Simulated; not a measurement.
Correlation energies from several functionals, in hartree. Species: No+ [Rn] 5f14 7s1; Rb [Kr] 5s1; Sc3+ [Ar]. Calculated with a radial shooting solver on a logarithmic mesh with Libxc functionals: non-relativistic Kohn-Sham, exchange-only LDA, spin-polarised, spherical densities, point nucleus. Every spin shell is full or empty, so the densities are truly spherical. Functionals are evaluated on that one density, not self-consistently.

[
 {"functional": "PW92", "No+": "-10.933", "Rb": "-3.3423", "Sc3+": "-1.5495"},
 {"functional": "PZ", "No+": "-10.946", "Rb": "-3.3404", "Sc3+": "-1.5466"},
 {"functional": "Wigner", "No+": "-5.4693", "Rb": "-1.9266", "Sc3+": "-0.95242"},
 {"functional": "PBE", "No+": "-6.5888", "Rb": "-1.7958", "Sc3+": "-0.75227"},
 {"functional": "OP (B88)", "No+": "-5.5444", "Rb": "-1.7189", "Sc3+": "-0.78366"},
 {"functional": "TPSS", "No+": "-6.5835", "Rb": "-1.7976", "Sc3+": "-0.75669"},
 {"functional": "revTPSS", "No+": "-6.6293", "Rb": "-1.8249", "Sc3+": "-0.77198"},
 {"functional": "Tao-Mo", "No+": "-6.4713", "Rb": "-1.7162", "Sc3+": "-0.69826"}
]

Cost: 3 timed runs behind this took 0.12 to 0.34 s of wall time each, on one thread (processor not recorded).
